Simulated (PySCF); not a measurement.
Several species in one continuum solvent.

Level: CAM-B3LYP/def2-SVPD in PySCF, non-relativistic, each on one gas-phase PBE0-D3(BJ)/def2-SVP geometry that isn't relaxed in the solvent. The solvent is an IEF-PCM continuum (cavity from Bondi-type radii × 1.2). Only the electrostatic response of the medium enters.

**Question.** Order them by E(solvent) − E(gas) in dichloromethane (ε = 8.93), most negative first (kcal/mol).
A. `[CH3:1][C@@H:2]1[CH2:3][CH2:4][C@H:5]([CH2:6][Cl:7])[O:8]1` with C4–C5–C6–Cl7 65°, C1–C2–C3–C4 -88°, C2–C3–C4–C5 -36°, C3–C4–C5–C6 147°, C4–C5–O8–C2 -8°
B. hexafluoropropylene, `FC(F)=C(F)C(F)(F)F`
C. `[CH3:1][CH2:2][CH2:3][c:4]1[cH:5][cH:6][o:7][cH:8]1` with C1–C2–C3–C4 -62°, C2–C3–C4–C5 -64°

**Answer.** A (-4.0), C (-2.5), B (-1.5).

```csv
SMILES,charge,ΔE (kcal/mol),polarisation term (kcal/mol),HOMO shift (eV),dipole gas (D),dipole solvent (D),atoms,"lowest singlet, gas (eV)","lowest singlet, solvent (eV)"
C[C@@H]1CC[C@H](CCl)O1,0,-4.0,-4.4,+0.08,2.26,2.79,19,7.20,7.17
CCCc1ccoc1,0,-2.5,-2.8,0.00,0.99,1.32,18,6.20,6.08
FC(F)=C(F)C(F)(F)F,0,-1.5,-1.6,+0.25,1.06,1.27,9,7.08,7.01
```

The polarisation term is half the interaction of the solute with the induced surface charges. Singlets are vertical TDDFT energies (frozen core, non-equilibrium response), the lowest in each medium.

Timing: 6 timed runs behind this (TDDFT CAM-B3LYP/def2-SVPD; inputs of 9 to 19 atoms) took 53 s to 2 min of wall time each (median 66 s), on one thread of AMD EPYC 7B13 or Intel Xeon Platinum 8488C (where recorded). Some hosts were shared with other jobs.
